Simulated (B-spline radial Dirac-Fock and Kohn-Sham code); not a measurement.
# Subshell photoionisation cross sections of Bh³⁺ against photon energy

System: Bh³⁺, configuration [Rn] 5f14 6d4 (predicted ground configuration).

Calculated with a radial finite-basis atomic code, using the independent-particle Dirac-Slater model, thresholds from Dirac-Fock. Values are in kb; a dash marks an energy below the computed threshold. Values for outer subshells far above threshold carry numerical ripple of a few per cent.

| hν (eV) | 3s | 3p1/2 | 3d5/2 | 6p3/2 | 6d5/2 |
| --- | --- | --- | --- | --- | --- |
| 129 | – | – | – | 290 | 85.4 |
| 300 | – | – | – | 73.5 | 12.6 |
| 318 | – | – | – | 68.5 | 12.3 |
| 600 | – | – | – | 30.8 | 9.25 |
| 752 | – | – | – | 23.2 | 7.71 |
| 1253.6 | – | – | – | 11.4 | 4.42 |
| 2800 | – | – | – | 3.22 | 1.20 |
| 4000 | – | – | – | 1.70 | 0.576 |
| 4300 | – | – | – | 1.49 | 0.492 |
| 5414.7 | – | – | – | 0.983 | 0.293 |
| 6000 | – | – | 130 | 0.813 | 0.230 |
| 7720 | – | – | 63.6 | 0.495 | 0.122 |
| 12000 | 4.17 | 6.41 | 16.6 | 0.192 | 0.0368 |
| 17479.3 | 2.35 | 3.63 | 4.91 | 0.0836 | 0.0122 |
| 21900 | 1.60 | 2.43 | 2.29 | 0.0489 | 0.00601 |
| 22300 | 1.55 | 2.35 | 2.16 | 0.0468 | 0.00567 |

At 22300 eV the multipoles beyond E1 give 3.1 % of 3s, 0.6 % of 3p1/2, 13.3 % of 3d5/2, 3.0 % of 6p3/2, 12.2 % of 6d5/2.
